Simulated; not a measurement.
Species: Mo IV. Configuration: [Ar] 3d10 4s1 4p6 4d3 4f1 (not the ground configuration).

Calculated with a radial shooting solver on a logarithmic mesh with Libxc functionals: scalar-relativistic Kohn-Sham, SCAN, spin-polarised, spherical densities, finite nucleus; open shells are filled with parallel spins first (spin-orbit coupling, left out, can overturn this in heavy ions); meta-GGA in the generalised Kohn-Sham scheme; Fermi nuclear charge, rms radius 4.4091 fm.

Energy parts (eV):
| part | energy |
|---|---|
| total | -110056.112 |
| kinetic | 113481.389 |
| electron-nucleus | -263594.124 |
| Hartree | 43400.301 |
| exchange-correlation | -3343.678 |

Orbitals (lengths in bohr, moments of r in powers of bohr):
\begin{tabular}{lrrrrr}
orbital & occ. & eigenvalue (eV) & <1/r> & <r> & <r^4> \\ \hline
1s up & 1 & -19911.28 & 43.54 & 0.03517 & 7.222e-06 \\
1s down & 1 & -19910.98 & 43.54 & 0.03517 & 7.222e-06 \\
2s up & 1 & -2864.263 & 9.821 & 0.1536 & 0.001334 \\
2s down & 1 & -2863.537 & 9.822 & 0.1536 & 0.001334 \\
2p up & 3 & -2562.237 & 9.532 & 0.1340 & 0.0009592 \\
2p down & 3 & -2561.575 & 9.533 & 0.1340 & 0.0009587 \\
3s up & 1 & -529.8111 & 3.379 & 0.4275 & 0.06788 \\
3s down & 1 & -529.3148 & 3.377 & 0.4275 & 0.06763 \\
3p up & 3 & -429.8398 & 3.209 & 0.4296 & 0.07529 \\
3p down & 3 & -429.2188 & 3.208 & 0.4294 & 0.07480 \\
3d up & 5 & -268.1743 & 2.971 & 0.4147 & 0.08300 \\
3d down & 5 & -267.2388 & 2.972 & 0.4141 & 0.08176 \\
4s up & 1 & -109.0246 & 1.249 & 1.086 & 2.614 \\
4p up & 3 & -81.3767 & 1.127 & 1.187 & 3.902 \\
4p down & 3 & -76.1093 & 1.128 & 1.188 & 3.960 \\
4d up & 3 & -41.1230 & 0.8764 & 1.497 & 11.41 \\
4f up & 1 & -12.5779 & 0.3520 & 3.482 & 342.6 \\
\end{tabular}

The highest occupied level is 4f up at -12.578 eV. The electron density at the nucleus is 9.249e+04 e/bohr^3 (large components only). Spin moment in Bohr magnetons: 5.

Empty levels of this run are not shown, since the potential may be unsettled where no density lies.

The run behind this took 0.23 s on one thread (processor not recorded).
